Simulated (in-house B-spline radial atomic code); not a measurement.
# Response and correlation of the hassium ion Hs⁸⁺

Closed shell [Rn] 5f14. Computed with an all-electron radial atomic-structure program (B-spline basis): Dirac-Hartree-Fock, relativistic RPA (time-dependent Dirac-Hartree-Fock) for the response and second-order many-body perturbation theory for correlation, no-pair Dirac-Coulomb Hamiltonian, finite nucleus.

Command:
```bash
python run_mb.py task.json out
```
Settings (nuclear radius in fm, box in bohr, cutoff in hartree):
```
basis_form          2
Z                   108
core_configuration  [Rn] 5f14
rms_radius          5.96664
mass_number         269
speed_of_light      137.036
box_radius          7.759
lmax                7
intervals           60
virtual_cutoff      291600.0
```

Run time, properties included: 56 s on 1 thread of Arm Neoverse N1, on a shared host.

```
multipole (bohr³, bohr⁵, bohr⁷)  uncoupled  coupled RPA
                         dipole     2.9335       2.1876
                     quadrupole      2.198            ?
                       octupole     7.4416       8.9657
```

Q: What is the coupled quadrupole polarisability?

A: 2.4087 atomic units, +10 % against the uncoupled value.

Q: Which subshells carry the dipole polarisability?

A: 6p3/2 63.7 %, 5f7/2 15.9 %, 5f5/2 10.5 %.

Q: What does the dipole shielding factor come to?

A: The dipole shielding factor is 0.930, against the exact N/Z = 100/108 = 0.926 of the non-relativistic theorem.

Dipole polarisability at imaginary frequency:

```tsv
u (Eh)	α(iu) (bohr³)
0	2.188
1.35	1.704
4.05	0.7778
8.1	0.3407
13.5	0.1616
27	0.0539
54	0.01766
135	0.003703
```

Q: What dispersion coefficients follow for two such ions (the dispersion part alone)?

A: C6 = (3/π)∫α(iu)²du = 10.42 hartree·bohr⁶ and C8 = 65.35 hartree·bohr⁸.

Lowest J = 1 odd-parity excitations:

| energy (eV) | oscillator strength | leading channel | weight |
| --- | --- | --- | --- |
| 40.197 | 0.000978 | 6p3/2 → d3/2 | 0.884 |
| 47.822 | 1.04 | 6p3/2 → d5/2 | 0.667 |
| 51.403 | 0.157 | 5f7/2 → d5/2 | 0.478 |
| 54.488 | 0.000134 | 6p3/2 → s1/2 | 0.688 |
| 55.726 | 0.418 | 5f5/2 → d5/2 | 0.768 |
| 56.564 | 3.31 | 6p3/2 → s1/2 | 0.293 |
| 79.349 | 2.21 | 6p1/2 → d3/2 | 0.959 |
| 89.804 | 0.0758 | 6p3/2 → d3/2 | 0.503 |

Second-order correlation energy by the highest angular momentum of the excited pair (hartree): s -0.05537, p -0.3681, d -1.024, f -1.765, g -2.69, h -0.8996, i -0.4203, k -0.2081.

Q: What is the second-order correlation energy at the partial-wave limit?

A: The listed waves sum to -7.4311 hartree; extrapolating the increments as (l + 1/2)⁻⁴ gives -7.8566 hartree, -2.14 eV per electron.
